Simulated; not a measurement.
# Relative stability

Two relaxed structures of C₂H₅BN (charge +1), singlet (PBE0-D4/def2-TZVP; forces vanish, vibrations not checked).

A:

| atom | x (Å) | y (Å) | z (Å) |
| --- | --- | --- | --- |
| N1 | -0.2335 | -0.6261 | 0.8678 |
| C2 | 0.1263 | 0.1815 | -0.3487 |
| B3 | 0.7809 | -1.1075 | -0.2023 |
| C4 | -0.2689 | 1.3660 | -0.7832 |
| H5 | 0.1441 | 1.7472 | -1.7116 |
| H6 | -0.9910 | 1.9780 | -0.2523 |
| H7 | 1.4593 | -2.0481 | -0.3876 |
| H8 | -1.1597 | -1.0485 | 0.9219 |
| H9 | 0.0950 | -0.3136 | 1.7808 |

B:

N1  (0.059, 0.169, -0.233)
C2  (-0.212, 1.291, -0.756)
B3  (0.710, -1.136, -0.150)
C4  (-0.245, -0.671, 0.941)
H5  (0.253, 1.560, -1.702)
H6  (-0.900, 1.978, -0.266)
H7  (1.461, -1.824, -0.736)
H8  (-1.271, -1.039, 0.987)
H9  (0.130, -0.285, 1.889)
(Å)

Program: an electronic-structure code. Basis: def2-TZVPP. Cores are frozen in the correlated methods. B3LYP uses VWN-RPA correlation.

Question: Which structure is lower at CCSD(T), and by how much? (An estimate is asked for; the value comes from the calculation.)

Answer: The calculation gives: A, by 3.12 kcal/mol (electronic energy, against the other). By their contacts, A is C₂H₅BN ([CH2][C]1[BH][NH2]1), total charge +1 and B is C₂H₅BN ([CH2][N]1[BH][CH2]1), total charge +1.

Question: Do the other methods give the same order? (A judgement: the text doesn't fix the answer.)

Answer: By the calculation: Not all: HF gives the other order.

| method | E(B) − E(A) (kcal/mol) |
| --- | --- |
| PBE-D4 | 3.68 |
| r2SCAN-D4 | 3.60 |
| PBE0-D4 | 3.18 |
| B3LYP-D4 | 2.92 |
| wB97M-V | 3.17 |
| HF | -0.60 |
| MP2 | 3.51 |
| CCSD | 2.55 |
| CCSD(T) | 3.12 |

No T1 diagnostic of these runs exceeds 0.016. The restricted Hartree–Fock reference is unstable towards an unrestricted one at one or more of these structures.

Labels in which every atom is bracketed show which atoms are joined, not bond orders.

For scale, one of the runs: CCSD(T)/def2-TZVPP, 194 basis functions, launched by `dft run in.yaml --threads 2 --pin off --events-out ev --progress --plain --max-ram 4352MiB`. The run took 45 s on 2 CPU threads of an Arm Neoverse V2 (shared host), with 2.3 GiB of host memory at its peak.
